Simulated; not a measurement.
Ionisation of the einsteinium ion Es+, [Rn] 5f11 7s1, to [Rn] 5f11 as the strength of local exchange is varied. Calculated with a radial shooting solver on a logarithmic mesh with Libxc functionals: Dirac Kohn-Sham, Slater X-alpha exchange (alpha = 2/3 is LDA exchange), no correlation, spin-unpolarised, spherical densities, point nucleus; open shells fill j = l - 1/2 first.

alpha  E(Es+) (hartree)  exchange (hartree)  IE (eV)  -e of the level emptied (eV)  <r> of it (bohr)
0.596       -33924.2012           -466.7017   11.426                 8.456 (7s1/2)             3.623
0.627       -33948.4852           -491.3522   11.594                 8.622 (7s1/2)             3.598
0.648       -33964.9463           -508.0717   11.708                 8.735 (7s1/2)             3.582
0.667       -33979.8469           -523.2135   11.813                 8.839 (7s1/2)             3.567
0.755       -34048.9512           -593.5237   12.304                 9.330 (7s1/2)             3.499

NIST Atomic Spectra Database: 12.2 +/- 0.4 eV (semi-empirical). The Delta-SCF value meets it near alpha = 0.74. Spin polarisation and multiplet splitting are left out, so open shells lie too high by an amount that depends on their filling.

Beside tabulated values, note that spin-unpolarised runs miss the spin-polarisation part of the exchange energy of open shells.

Time and hardware: 10 timed runs behind this needed 0.29 to 0.3 s of wall time each (median 0.29 s), on one thread (processor not recorded).
